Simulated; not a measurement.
Hs+, configuration [Rn] 5f14 6d5 7s1 7f1 (not the ground configuration).

All-electron calculation, scalar-relativistic Kohn-Sham, r2SCAN, spin-polarised, spherical densities, finite nucleus; open shells are filled with parallel spins first (spin-orbit coupling, left out, can overturn this in heavy ions); meta-GGA in the generalised Kohn-Sham scheme; Fermi nuclear charge, rms radius 5.97 fm (estimated from 0.836 A^(1/3) + 0.57 fm). Program: a radial shooting solver on a logarithmic mesh with Libxc functionals.

Energy parts (eV):
total: -1157294.83
kinetic: 1486493.69
electron-nucleus: -3042098.44
Hartree: 415610.62
exchange-correlation: -17300.71

Orbitals (lengths in bohr, moments of r in powers of bohr; r(90%) holds 90 % of the orbital's charge):
orbital  occ.  eigenvalue (eV)      <r^2>  r(90%)
1s up       1        -174317.8  0.0001598  0.0199
1s down     1        -174317.8  0.0001598  0.0199
2s up       1        -34912.42   0.002333  0.0696
2s down     1        -34912.19   0.002333  0.0696
2p up       3        -26899.85   0.002341  0.0717
2p down     3        -26899.65   0.002341  0.0717
3s up       1        -9286.347    0.01509   0.169
3s down     1        -9286.315    0.01509   0.169
3p up       3        -7131.102    0.01763   0.185
3p down     3        -7131.064    0.01763   0.185
3d up       5        -5714.566    0.01499   0.175
3d down     5        -5714.436    0.01499   0.175
4s up       1        -2613.023    0.06765   0.350
4s down     1        -2612.869    0.06765   0.350
4p up       3        -1913.034    0.08376   0.391
4p down     3        -1912.923    0.08376   0.391
4d up       5        -1370.965    0.09045   0.413
4d down     5        -1370.812    0.09044   0.413
4f up       7        -853.0164    0.08291   0.408
4f down     7        -852.8567    0.08290   0.408
5s up       1        -661.2026     0.2673   0.688
5s down     1        -660.7407     0.2674   0.688
5p up       3        -432.7925     0.3528   0.794
5p down     3        -432.4213     0.3530   0.794
5d up       5        -238.9310     0.4601   0.920
5d down     5        -238.6121     0.4598   0.919
5f up       7         -60.5833     0.7606    1.23
5f down     7         -59.8542     0.7420    1.21
6s up       1        -123.5275      1.191    1.46
6s down     1        -122.1524      1.166    1.44
6p up       3         -66.1741      1.897    1.87
6p down     3         -62.9306      1.811    1.82
6d up       5         -22.3208      4.029    2.80
7s up       1         -22.9749      6.677    3.48
7f up       1          -1.8135      225.4    20.2

The highest occupied level is 7f up at -1.813 eV. Spin moment in Bohr magnetons: 7. Summed over all electrons, <r^2> = 286.5 bohr^2, which gives a Langevin (diamagnetic) susceptibility term of -227 x 10^-6 cm^3/mol. The spin density at the nucleus is 1211 e/bohr^3 (1s 6, 2s -15, 3s 10, 4s 19, 5s 3, 6s -236, 7s 1424).

Empty levels of this run are not shown, since the potential may be unsettled where no density lies.

Timing: the calculation behind this needed 0.79 s of wall time on one thread (processor not recorded).
